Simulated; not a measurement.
Reactions of `CN([SiH2]O)[SiH2]F`.

Calculated with an electronic-structure code (gas phase, PBE0-D4/def2-TZVP geometries, no zero-point term in ΔE). CCSD(T)/CBS adds triple-zeta CCSD(T) − MP2 to the extrapolated MP2 energy (def2 sets, frozen cores). This one scheme is used for every species. DFT in def2-TZVPP. B3LYP here is the variant with VWN-RPA as its local correlation; programs differ in this. Each species was taken in one conformer, which may not be the lowest.

| reaction | HF/CBS(def2) (kJ/mol) | B3LYP-D4 (kJ/mol) | PBE-D4 (kJ/mol) |
| --- | --- | --- | --- |
| `CN([SiH2]O)[SiH2]F` + HCl → `CN([SiH2]F)[SiH2]Cl` + H₂O | 5 | 0 | -6 |
| `CN([SiH2]O)[SiH2]F` + `FCF` → `O[SiH2]C(F)F` + `CN[SiH2]F` | 102 | 97 | 89 |
| `CN([SiH2]O)[SiH2]F` + H₂ → `CN([SiH3])[SiH2]F` + H₂O | 81 | 89 | 84 |
| `CN([SiH2]O)[SiH2]F` + `[NH2][AlH2]` → `F[SiH2][NH][AlH2]` + `CN[SiH2]O` | -8 | 3 | 3 |
| `CN([SiH2]O)[SiH2]F` + `C=N` → `C=N[SiH2]F` + `CN[SiH2]O` | 16 | 23 | 23 |
| `CN([SiH2]O)[SiH2]F` + `O[Si](F)(Cl)Cl` → `O[SiH2]O[Si](F)(Cl)Cl` + `CN[SiH2]F` | -82 | -63 | -52 |
| `CN([SiH2]O)[SiH2]F` + `O[Si](O)(O)S` → `O[SiH2]S[Si](O)(O)O` + `CN[SiH2]F` | 5 | -11 | -20 |
| `CN([SiH2]O)[SiH2]F` + `OBS` → `F[SiH2]OBS` + `CN[SiH2]O` | -48 | -32 | -22 |
| `CN([SiH2]O)[SiH2]F` + H–F → `CN([SiH2]F)[SiH2]F` + H₂O | -52 | -44 | -41 |
| `CN([SiH2]O)[SiH2]F` + `C[SiH2]N` → `C[SiH2]N[SiH2]O` + `CN[SiH2]F` | -15 | -8 | -7 |

Give the CCSD(T)/CBS values in the same order. (Best estimate.)

Computed: -3, 102, 88, 3, 30, -58, -7, -27, -43, -6 kJ/mol.

Largest T1 diagnostic: 0.013, for `OBS`.

Wall-clock times of runs on species here (2 to 14 atoms): PBE-D4/def2-TZVPP single point (24 runs), 0.1 to 13 s each on 2 to 4 threads, plus one NVIDIA H100 GPU for 6 of the runs; PBE0-D4/def2-TZVP vibrational analysis (16 runs), 0.15 s to 3.2 min each on 2 to 4 threads, plus one NVIDIA H100 GPU for one of the runs. They ran on various AMD EPYC, Arm Neoverse and Intel Xeon processors (where recorded). Some hosts and some GPUs were shared with other jobs. The program was a development build.
